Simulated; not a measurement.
Reactions of `BC(C)=O`.

Calculated with an electronic-structure code (gas phase, PBE0-D4/def2-TZVP geometries, no zero-point term in ΔE). CCSD(T)/CBS adds triple-zeta CCSD(T) − MP2 to the extrapolated MP2 energy (def2 sets, frozen cores). This one scheme is used for every species. DFT in def2-TZVPP. def2 core potentials past Kr. For Ge, I, Se outer-core shells are correlated without core-valence functions, which leaves a few kJ/mol of doubt a bond. Scalar relativity is left out up to krypton. One conformer a species, not always the lowest. Close contacts that the SMILES don't draw, and that count in the energies: O···B 1.75 Å in `BC(C)=O`; O···B 1.66 Å in `BC(=O)N=C`.

| reaction | ωB97M-V (kJ/mol) |
| --- | --- |
| `BC(C)=O` + `CO[SiH]([SiH3])Cl` → `BO[SiH]([SiH3])Cl` + `CC(C)=O` | -207 |
| `BC(C)=O` + `C[Si]O` → `CO[Si]C` + `BC=O` | 104 |
| `BC(C)=O` + `C=N` → `BC(=O)N=C` + CH₄ | -21 |
| `BC(C)=O` + `C=CCN[SiH3]` → `BN([SiH3])CC=C` + `CC=O` | -140 |
| `BC(C)=O` + H₂Se → `CC(=O)[SeH]` + BH₃ | 20 |
| `BC(C)=O` + `FC([SiH3])S` → `BSC(F)[SiH3]` + `CC=O` | -86 |
| `BC(C)=O` + `COBF` → `BB(F)OC` + `CC=O` | 39 |
| `BC(C)=O` + `N[SiH](F)F` → `BN[SiH](F)F` + `CC=O` | -127 |
| `BC(C)=O` + `[OH][GeH3]` → `[BH2][GeH2][OH]` + `CC=O` | 22 |
| `BC(C)=O` + HI → `CC(=O)I` + BH₃ | 21 |

Give the CCSD(T)/CBS values in the same order. (Best estimate.)

The calculation gave: -213, 99, -15, -146, 11, -94, 33, -132, 11, 9 kJ/mol.

Largest T1 diagnostic: 0.021, for `BC=O`.

Wall-clock times of runs on species here (2 to 16 atoms): PBE0-D4/def2-TZVPP single point (26 runs), 0.25 to 4.2 s each; PBE0-D4/def2-TZVP vibrational analysis (25 runs), 1.7 s to 4.2 min each. They ran on 2 to 4 threads of various AMD EPYC, Arm Neoverse and Intel Xeon processors (where recorded). Some hosts were shared with other jobs. The program was a development build.
